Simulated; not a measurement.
All-electron atom: Bk LXIV in [Ar] 3d10 4s2 4p4.

Method: scalar-relativistic Kohn-Sham, BLYP, spin-polarised, spherical densities, finite nucleus; open shells are filled with parallel spins first (spin-orbit coupling, left out, can overturn this in heavy ions); Fermi nuclear charge, rms radius 5.82 fm (estimated from 0.836 A^(1/3) + 0.57 fm); computed with a radial shooting solver on a logarithmic mesh with Libxc functionals.

Energy parts (Ry):
| part | energy |
|---|---|
| total | -57312.5416 |
| kinetic | 70209.2334 |
| electron-nucleus | -136092.2661 |
| Hartree | 9300.5965 |
| exchange-correlation | -730.1054 |

Orbitals (lengths in bohr, moments of r in powers of bohr; r(90%) holds 90 % of the orbital's charge):
\begin{tabular}{lrrrrr}
orbital & occ. & eigenvalue (Ry) & r(90%) & <r^4> & <1/r> \\ \hline
1s up & 1 & -9992.964 & 0.0235 & 1.470e-07 & 135.3 \\
1s down & 1 & -9992.724 & 0.0235 & 1.470e-07 & 135.3 \\
2s up & 1 & -2136.251 & 0.0826 & 0.00001945 & 31.98 \\
2s down & 1 & -2136.118 & 0.0826 & 0.00001945 & 31.97 \\
2p up & 3 & -1793.549 & 0.0817 & 0.00001866 & 25.90 \\
2p down & 3 & -1793.354 & 0.0817 & 0.00001866 & 25.90 \\
3s up & 1 & -746.4158 & 0.197 & 0.0006420 & 11.92 \\
3s down & 1 & -746.2142 & 0.197 & 0.0006413 & 11.92 \\
3p up & 3 & -651.2843 & 0.207 & 0.0007751 & 10.24 \\
3p down & 3 & -651.0587 & 0.207 & 0.0007739 & 10.24 \\
3d up & 5 & -578.4156 & 0.194 & 0.0005800 & 9.435 \\
3d down & 5 & -578.2060 & 0.194 & 0.0005788 & 9.436 \\
4s up & 1 & -362.2725 & 0.378 & 0.008913 & 5.798 \\
4s down & 1 & -361.3266 & 0.378 & 0.008911 & 5.803 \\
4p up & 3 & -326.8180 & 0.400 & 0.01114 & 5.168 \\
4p down & 1 & -325.8553 & 0.400 & 0.01115 & 5.169 \\
\end{tabular}

The highest occupied level is 4p down at -4433.5 eV. Summed over all electrons, <r^2> = 0.9030 bohr^2, which gives a Langevin (diamagnetic) susceptibility term of -0.715 x 10^-6 cm^3/mol. Spin moment in Bohr magnetons: 2. The electron density at the nucleus is 1.056e+07 e/bohr^3 (large components only). For comparison, the ionisation energy in NIST's Atomic Spectra Database is 4365 eV (theoretical). In exact Kohn-Sham theory the highest level is minus the ionisation energy, but local and semilocal functionals leave it too shallow, through self-interaction and a potential that decays too fast; potentials with the right tail come closer. The density falls to 0.001 e/bohr^3 at r = 0.73 bohr.

Timing: the calculation behind this took 0.18 s (wall time) on one thread (processor not recorded).
